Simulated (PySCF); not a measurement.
Computed structure and properties of Ra(BH4)2

System: Ra(BH4)2 (singlet); start: template (D3d). Method: PySCF 2.14.0, RKS TPSS, Ra CRENBL with ECP78, B def2-SVP, H def2-SVP; non-relativistic Hamiltonian with scalar-relativistic core potentials where named; density fitting; no spin-orbit coupling.

Input of the relaxation:

```python
mol = gto.M(atom='''
Ra    -0.00000     0.00000     0.00000
B     -0.00000     0.00000     2.81790
H     -0.00000     0.00000     4.01790
H      1.02084     0.58938     2.40200
H     -1.02084     0.58938     2.40200
H     -0.00000    -1.17876     2.40200
B      0.00000    -0.00000    -2.81790
H      0.00000    -0.00000    -4.01790
H      1.02084    -0.58938    -2.40200
H     -1.02084    -0.58938    -2.40200
H      0.00000     1.17876    -2.40200''',
    basis={'Ra': 'CRENBL', 'B': 'def2-SVP', 'H': 'def2-SVP'},
    ecp={'Ra': 'CRENBL'},
    charge=0, spin=0)
mf = dft.RKS(mol, xc='TPSS')
mf.grids.atom_grid = (50, 194)
mf = mf.density_fit()  # fitting sets: Ra AutoAux, B def2-universal-JKFIT, H def2-universal-JKFIT
mf.conv_tol = 1e-08; mf.max_cycle = 55
mf.kernel(dm0)  # dm0: converged density of the start geometry
# quasi-Newton relaxation in Cartesian coordinates to a largest gradient under 0.00045 Eh/bohr, steps kept in the point group
```

Run from Python with OMP_NUM_THREADS=2; the lines above give its settings. Where DIIS fails, smearing, a level shift and second-order steps follow.
It took 38 s on 2 threads of Arm Neoverse V1 (shared host), from the converged density of the start.

Course of the relaxation:

```csv
step,energy above end (eV),largest force component within the symmetry (eV/Å)
0,0.0606,0.583
1,0.0205,0.456
2,0.0011,0.103
3,0.0005,0.030
4,0.0003,0.019
5,0.0002,0.025
6,0.0000,0.012
7,0.0000,0.003
```

Relaxed geometry (D3d):

```xyz
11

Ra    0.0000    0.0000    0.0000
B     0.0000    0.0000    2.8857
H     0.0000    0.0000    4.0984
H     1.0108    0.5836    2.4131
H    -1.0108    0.5836    2.4131
H     0.0000   -1.1671    2.4131
B     0.0000    0.0000   -2.8857
H     0.0000    0.0000   -4.0984
H     1.0108   -0.5836   -2.4131
H    -1.0108   -0.5836   -2.4131
H     0.0000    1.1671   -2.4131
```

```
      contact      Å
 Ra1–H6 (BH4)  2.680
Ra1–H11 (BH4)  2.680
```

On the finer grid (75, 302):

The HOMO is -6.83 eV. The LUMO is -2.51 eV, the dipole about the centre of mass is 0.00 D and the set of Mulliken populations of Ra1 outside the core potential is s 2.10, p 6.12, d 0.50. The D3(BJ) dispersion energy (not in the energies) is -0.217 eV.

```csv
atom,Mulliken (e),Löwdin (e),spin (e)
Ra1,1.27,1.12,0.00
B2,-0.19,-0.43,0.00
H3,-0.03,-0.02,0.00
H4,-0.14,-0.04,0.00
H5,-0.14,-0.04,0.00
H6,-0.14,-0.04,0.00
B7,-0.19,-0.43,0.00
H8,-0.03,-0.02,0.00
H9,-0.14,-0.04,0.00
H10,-0.14,-0.04,0.00
H11,-0.14,-0.04,0.00
```

No frequency check is given for this geometry.

Taking off one BH4 (charge -1, singlet; the rest: singlet) in vacuum, both parts rigid, costs 6.35 eV; the small basis without counterpoise inflates it. Most of it is the attraction of opposite charges; other ways to part are cheaper, and one spin state was tried for the rest.

Rigid scan of BH4 along the line from its metal:

distance to B2 (Å), energy (eV) and a bar:
```
     2.59      0.432 ######
     2.69      0.170 ##
     2.79      0.037 #
     2.89      0.000 
     2.99      0.031 
     3.09      0.111 ##
     3.29      0.360 #####
     3.59      0.822 ############
     3.99      1.426 #####################
     4.49      2.065 ##############################
```

One start shape was tried, so this needn't be the lowest isomer.
